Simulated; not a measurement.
Computed with an electronic-structure code on PBE0-D4/def2-TZVP structures; ΔE is electronic, products minus reactants. CCSD(T)/CBS is the MP2 limit (def2-TZVPP, def2-QZVPP) plus CCSD(T) − MP2 in def2-TZVPP, frozen cores. Each species was taken in one conformer, which may not be the lowest.

Reaction (formal exchange of groups at a B–N bond): `BNC` + `B[SiH2]OCC` → `BO[SiH2]B` + `CCNC`

`BNC`:

```xyz
9

B    -0.211   -1.210   -0.688
N    -0.506   -0.106    0.090
C     0.398    0.954    0.471
H     0.902   -1.339   -1.113
H    -1.078   -2.005   -0.915
H    -1.442    0.006    0.450
H     1.379    0.754    0.042
H     0.054    1.926    0.105
H     0.505    1.020    1.558
```

`B[SiH2]OCC`:

```xyz
14

B    -2.105    1.574    0.401
Si   -1.647   -0.227   -0.354
O    -0.053   -0.483   -0.694
C     0.946   -0.420    0.304
C     2.304   -0.552   -0.338
H    -1.298    2.385    0.752
H    -3.259    1.865    0.535
H    -2.366   -0.460   -1.635
H    -2.133   -1.233    0.647
H     0.791   -1.226    1.035
H     0.876    0.532    0.849
H     2.383   -1.501   -0.872
H     3.090   -0.514    0.420
H     2.470    0.258   -1.051
```

`BO[SiH2]B`:

```xyz
10

B    -1.639   -0.550    1.309
O    -0.346   -0.511    0.941
Si    0.527    0.578    0.033
B     1.366   -0.248   -1.585
H    -2.391    0.327    0.967
H    -2.009   -1.474    1.978
H    -0.368    1.700   -0.379
H     1.589    1.127    0.921
H     2.051    0.440   -2.285
H     1.220   -1.391   -1.899
```

`CCNC`:

Z-matrix (Å, degrees):
```
C
C 1 1.514
H 1 1.092 2 110.6
H 1 1.092 2 111.0 3 120.6
H 1 1.094 2 111.0 3 -119.8
N 2 1.447 1 111.2 3 57.6
H 2 1.096 1 109.7 3 -61.5
H 2 1.106 1 109.7 3 -177.6
C 6 1.445 2 113.2 1 177.3
H 6 1.013 2 109.3 1 54.5
H 9 1.104 6 114.0 2 -54.9
H 9 1.094 6 109.5 2 65.4
H 9 1.092 6 109.9 2 -176.7
```

```
             level  ΔE (kcal/mol)
    MP2/def2-TZVPP           -1.8
SCS-MP2/def2-QZVPP           -2.0
```

(1) What does CCSD(T)/CBS give? (An estimate is asked.)

Largest T1 diagnostic among the species: 0.013.

## Answers

(1) The program gave: -1.4 kcal/mol. The listed levels differ from it by -0.4, -0.6 kcal/mol.

In def2-TZVPP, CCSD(T) changes the Hartree–Fock value by +2.1 kcal/mol (the triples alone add +0.4 kcal/mol) and MP2 changes it by +1.5 kcal/mol. From PBE to PBE0 (25 % exact exchange), in def2-TZVPP and without D4, ΔE moves by −1.0 kcal/mol. Leaving LDA and LC-ωPBE aside and taking each functional with its dispersion term where it has one, the values, not all of them listed here, spread over 2.2 kcal/mol, from PBE-QIDH to PBE-D4. LDA lies +0.8 kcal/mol from PBE without D4.

CCSD(T)/CBS has its own doubt, a few kJ/mol and more with outer-core shells, so smaller differences from it don't rank the levels.

Wall times of runs on species here (9 to 14 atoms): PBE-D4/def2-TZVPP single point (4 runs), 0.9 to 3.4 s each; PBE0-D4/def2-TZVPP single point (4 runs), 0.85 to 3.7 s each; LC-wPBE/def2-TZVPP single point (3 runs), 0.85 to 3.5 s each; MP2/def2-QZVPP single point (4 runs), 4.6 to 35 s each; CCSD(T)/def2-TZVPP single point (4 runs), 10 s to 5.1 min each; PBE0-D4/def2-TZVP vibrational analysis (4 runs), 28 s to 3.8 min each. They ran on 2 to 4 threads of Arm Neoverse V2 (where recorded). Some hosts were shared, so the times are rough. The program was a development build.
